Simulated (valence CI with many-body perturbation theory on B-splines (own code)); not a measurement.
## Ts35+ in brief

Method: valence CI with perturbative core correlation (CI+MBPT): four valence electrons over a frozen Dirac-Fock core [Xe] 4f14 5d10, radial functions for each j: 7 s, 7 p, 7 d, 7 f, 4 g, 2 h, with the one-electron correlation potential Σ1 (screened to all orders), the two-electron term Σ2, the three-electron term Σ3, Breit, model QED; selected single and double excitations, second order for the rest, scaled by the run's own slope (own B-spline code, finite nucleus).

No measured spectrum was set against this ion. As an estimate, large intervals hold to a few tenths of a per cent, small ones and those within an open d or f shell to about a per cent. The start configuration was taken from a lighter ion of the sequence.

Levels are named by their leading jj configuration (3d3/2^4 stands for four electrons in 3d with j = 3/2), which in mixed levels can hold well under half, so a name can repeat and another be missing.

Rates and lifetimes use the calculated energies. Strong lines usually hold to 10 to 20 %, long lifetimes can be off by a factor of two.

Task: What is the ground level?

Result: (5f5/2^4) J=4, composition 39 % 5f⁴ ³H + 38 % 5f⁴ ⁵I + 9 % 5f⁴ ¹G, g = 0.780.

Task: Name the longest-lived excited levels whose lifetime is computed, and their main decay.

Result: (5f5/2^4) J=2 at 22131 cm⁻¹ lives 108 s, mostly by E2 to (5f5/2^4) J=4; (5f5/2^3 5f7/2) J=8 at 108800 cm⁻¹ lives 5.12 s, mostly by M1 to (5f5/2^3 5f7/2) J=7; (5f5/2^3 5f7/2) J=7 at 105860 cm⁻¹ lives 963 ms, mostly by M1 to (5f5/2^3 5f7/2) J=6.

Task: How well does LS coupling describe the low levels?

Result: Among the lowest 20 levels the leading LS term, summed over configurations, holds 41 % on average. For single configurations the figures are 41 % in LS and 95 % in jj coupling. Terms mix most in the J = 4 level at 157250 cm⁻¹, where the leading one holds 22 %.

Task: What is the ionisation energy?

Result: 1084.4 eV.

Task: Where does the other parity begin?

Result: At (5f5/2^3 6s) J=4, 160410 cm⁻¹.

The run behind this took 3.9 min of wall time on one thread of Intel Xeon at 2.3 GHz. The host was shared, so the time is rough.
